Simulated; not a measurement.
Values are calculated unless marked as measured or tabulated.
Species: W XLVII. Configuration: [Ne] 3p6 3d10 4p2 (not the ground configuration). Code: a radial shooting solver on a logarithmic mesh with Libxc functionals. Model: scalar-relativistic Kohn-Sham, LDA (Slater exchange, Perdew-Wang correlation), spin-unpolarised, spherical densities, point nucleus.

Radial electron density D(r) = 4 pi r^2 rho(r):

```
   r/bohr * D(r) (the largest magnitude, 128, reaches the edge; | marks zero)
 0.001759 |      *
 0.002236 |         *
 0.002842 |             *
 0.003585 |                  *
 0.004557 |                       *
 0.005793 |                             *
 0.007364 |                                   *
 0.009362 |                                        *
  0.01181 |                                          *
  0.01501 |                                         *
  0.01908 |                                       *
  0.02426 |                                     *
  0.03059 |                                        *
  0.03889 |                                              *
  0.04943 |                                                     *
  0.06284 |                                                      *
  0.07989 |                                               *
   0.1007 |                                          *
   0.1281 |                                          *
   0.1628 |                                           *
    0.207 |                                 *
    0.261 |                 *
   0.3318 |      *
   0.4218 |   *
   0.5363 |*
   0.6817 *
   0.8597 *
    1.093 *
```

D(r) has 3 maxima, at r = 0.0127, 0.0571, 0.149 bohr, and minima at 0.0243, 0.109 bohr, inside which lie 1.91, 11.38 electrons.

The calculation behind this took 0.1 s of wall time on one thread (processor not recorded).
